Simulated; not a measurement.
A set of 12 reactions (atomization), with CCSD(T)/CBS values in kJ/mol:

| reaction | ΔE |
| --- | --- |
| `Br[Si]Br` → 2 Br• + Si• | 766.9 |
| `C[BH-](C)[AsH3+]` → As• + B• + 2 C• + 10 H• | 4687.1 |
| `C[Si](O)(F)[AlH][OH]` → Al• + C• + F• + 6 H• + 2 O• + Si• | 4544.8 |
| `CC(F)(F)[SeH]` → 2 C• + 2 F• + 4 H• + Se• | 3253.1 |
| `[SiH3][Se][GaH][Cl]` → Cl• + Ga• + 4 H• + Se• + Si• | 2217.2 |
| `O=C/C=[CH]/[AlH2]` → Al• + 3 C• + 5 H• + O• | 3874.5 |
| `NC[O][InH2]` → C• + 6 H• + In• + N• + O• | 3183.8 |
| `ClCC(Cl)(Cl)Cl` → 2 C• + 4 Cl• + 2 H• | 2586.6 |
| `C#C[SiH3]` → 2 C• + 4 H• + Si• | 2606.9 |
| `BC1(O)CC1` → B• + 3 C• + 7 H• + O• | 4711.1 |
| `[CH3][Al][SH]`• → Al• + C• + 4 H• + S• | 2221.5 |
| `BN[SiH]([SiH3])S` → B• + 8 H• + N• + S• + 2 Si• | 4256.9 |

Gas-phase electronic energies from the program, PBE0-D4/def2-TZVP geometries. CCSD(T)/CBS adds triple-zeta CCSD(T) − MP2 to the extrapolated MP2 energy (def2 sets, frozen cores). This one scheme is used for every species, atoms too. DFT in def2-TZVPP. B3LYP here is the variant with VWN-RPA as its local correlation; programs differ in this. No spin–orbit coupling; open shells (•) take unrestricted orbitals. Spin–orbit coupling would lower the free atoms: a little for Al, B, C, Cl, F, O, S, Si; clearly for Br, Ga, Se; strongly for In. Elements past krypton have def2 core potentials. Bonds to As, Br, Ga, In, Se are less sure, by a few kJ/mol each and by 10 to 20 or more in all where they break to atoms, as the def2 sets lack core-valence functions. Scalar relativity is left out up to krypton. Each species was taken in one conformer, which may not be the lowest.

(1) Give the mean, mean absolute and largest difference (level minus CCSD(T)/CBS, kJ/mol) for: r2SCAN-D4, PBE0-D4, B3LYP-D4, ωB97X-V, B2PLYP, r2SCAN, MP2/def2-TZVPP, CCSD(T)/def2-TZVPP, HF/def2-QZVPP, MP2/def2-QZVPP, SCS-MP2/def2-QZVPP, HF/CBS(def2), MP2/CBS(def2), CCSD/CBS(def2). (Estimate.)

The largest T1 diagnostic in the set is 0.018, for Al• (customary mark 0.045).

CCSD(T)/CBS is a level of theory with its own doubt, and the functionals carry their triple-zeta basis error, so these figures describe this set and don't rank the functionals.

Results:

(1) Computed: 
| level | mean | mean absolute | largest |
| --- | --- | --- | --- |
| r2SCAN-D4 | 11.3 | 17.8 | 47.5 |
| PBE0-D4 | -1.0 | 28.0 | -71.6 |
| B3LYP-D4 | -11.1 | 22.2 | -48.8 |
| ωB97X-V | 8.5 | 13.9 | 41.9 |
| B2PLYP | -45.1 | 45.1 | -78.4 |
| r2SCAN | 6.3 | 16.2 | 42.3 |
| MP2/def2-TZVPP | -36.1 | 40.0 | -104.8 |
| CCSD(T)/def2-TZVPP | -87.9 | 87.9 | -134.1 |
| HF/def2-QZVPP | -892.5 | 892.5 | -1248.5 |
| MP2/def2-QZVPP | 15.8 | 33.2 | 78.4 |
| SCS-MP2/def2-QZVPP | 2.9 | 11.5 | 23.3 |
| HF/CBS(def2) | -891.8 | 891.8 | -1247.8 |
| MP2/CBS(def2) | 51.9 | 53.5 | 117.8 |
| CCSD/CBS(def2) | -52.0 | 52.0 | -73.6 |

Wall-clock times of runs on species here (3 to 14 atoms): PBE0-D4/def2-TZVPP single point (12 runs), 0.85 to 8.1 s each on 2 to 4 threads, plus one NVIDIA H100 GPU for one of the runs; r2SCAN-D4/def2-TZVPP single point (12 runs), 1.5 to 10 s each on 2 to 4 threads, plus one NVIDIA H100 GPU for one of the runs; PBE0-D4/def2-TZVP relaxation (12 runs), 4.9 to 84 s each on 2 to 4 threads, plus one NVIDIA H100 GPU for 2 of the runs; PBE0-D4/def2-TZVP vibrational analysis (8 runs), 29 s to 6.2 min each on 2 to 4 threads, plus one NVIDIA H100 GPU for one of the runs. They ran on various AMD EPYC, Arm Neoverse and Intel Xeon processors (where recorded). Some hosts and some GPUs were shared with other jobs. The program was a development build.
